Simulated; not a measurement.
Reaction (ligand exchange at a B–O bond): `BO[Si](O)(O)O` + `OC[SiH2]Cl` → `BOC[SiH2]Cl` + `O[Si](O)(O)O`

Program: an electronic-structure code. Geometries: PBE0-D4/def2-TZVP. ΔE: electronic, gas phase. CCSD(T)/CBS is the MP2 limit (def2-TZVPP, def2-QZVPP) plus CCSD(T) − MP2 in def2-TZVPP, frozen cores. This one scheme is used for every species. Functionals use def2-TZVPP. Each species was taken in one conformer, which may not be the lowest.

| species | ωB97M-V energy (Eh) |
| --- | --- |
| `BO[Si](O)(O)O` | -618.54036 |
| `OC[SiH2]Cl` | -866.04879 |
| `BOC[SiH2]Cl` | -891.52280 |
| `O[Si](O)(O)O` | -593.07317 |

Question: Work out ΔE.

Answer: ΔE = (-891.52280) + (-593.07317) − (-618.54036) − (-866.04879) = -0.00682 Eh = -4.3 kcal/mol. CCSD(T)/CBS gives -4.6 kcal/mol.

Largest T1 diagnostic among the species: 0.013.

In def2-TZVPP, CCSD(T) changes the Hartree–Fock value by −1.0 kcal/mol (the triples alone add −0.1 kcal/mol) and MP2 changes it by −1.1 kcal/mol.

Wall-clock times of runs on species here: PBE0-D4/def2-TZVP vibrational analysis (3 runs), 2.5 to 4.1 min each. They ran on 2 to 4 threads of Arm Neoverse V1 (where recorded). Some shared hosts; development build.
